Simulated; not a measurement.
Energy difference R1 → P1, each structure at its B3LYP-D3(BJ)/def2-TZVP stationary point, reached from a drawn start; harmonic modes at that level show minima.
R1, FGeH7OSi (SMILES F.[SiH3][O][GeH3]) (charge 0, multiplicity 1):
```xyz
11

Si     1.6257    -0.1018    -0.1601
O      0.0260     0.0487     0.2438
Ge    -1.4690    -0.0966    -0.7706
H      1.9825     0.9021    -1.1900
H      2.4114     0.1171     1.0694
H      1.8828    -1.4550    -0.7065
H     -1.4718    -1.5146    -1.3597
H     -2.6189     0.1516     0.2042
H     -1.3674     0.9710    -1.8695
F     -0.6469     0.5856     2.7089
H     -0.3544     0.3918     1.8300
```
P1, FGeH7OSi (SMILES O[SiH3].[F][GeH3]) (charge 0, multiplicity 1):
```xyz
11

F     -0.28586    -0.79902    -1.72440
Ge    -1.88947    -0.20494    -1.25154
H     -2.86875    -1.07411    -2.04850
H     -1.91585     1.26933    -1.66071
H     -1.97452    -0.42742     0.26016
Si     1.60433     0.18724     1.44718
O      1.18026     0.81321    -0.01596
H      2.82546    -0.65211     1.36443
H      0.51621    -0.64877     2.01847
H      1.85324     1.33986     2.33729
H      0.95505     0.19674    -0.72643
```

P less R. No zero-point or thermal terms; no spin–orbit coupling. One arrangement of each flexible species, with no search for the lowest. No counterpoise correction.

Cores are frozen in the correlated methods. In cc and def2 sets filled d and f shells under p-block atoms count as core.

Codes used: unnamed code (Gaussian basis) for Hartree–Fock, density functionals and correlated methods. Each number belongs to the level named beside it.

Total energies in hartree:

```json
[
 {"structure": "R1", "PBE/def2-TZVPPD": "-2545.260688", "r2SCAN/def2-TZVPPD": "-2545.802490", "CCSD(T)/def2-TZVPPD": "-2543.674613"},
 {"structure": "P1", "PBE/def2-TZVPPD": "-2545.263983", "r2SCAN/def2-TZVPPD": "-2545.806238", "CCSD(T)/def2-TZVPPD": "-2543.676722"}
]
```

**Question.** Work out the reaction energy at each level in kJ/mol (1 hartree = 2625.49964 kJ/mol), and say how far PBE/def2-TZVPPD lies from CCSD(T)/def2-TZVPPD.

**Answer.** 
- PBE/def2-TZVPPD: (-2545.263983) − (-2545.260688) = -0.003295 hartree = -8.7 kJ/mol
- r2SCAN/def2-TZVPPD: (-2545.806238) − (-2545.802490) = -0.003748 hartree = -9.8 kJ/mol
- CCSD(T)/def2-TZVPPD: (-2543.676722) − (-2543.674613) = -0.002109 hartree = -5.5 kJ/mol
PBE/def2-TZVPPD less CCSD(T)/def2-TZVPPD: -3.2 kJ/mol, taken from the rounded values above (the last digit is uncertain by one). CCSD(T)/def2-TZVPPD is the level counted from, the highest shown, and no exact or measured value.

The program is an electronic-structure code.
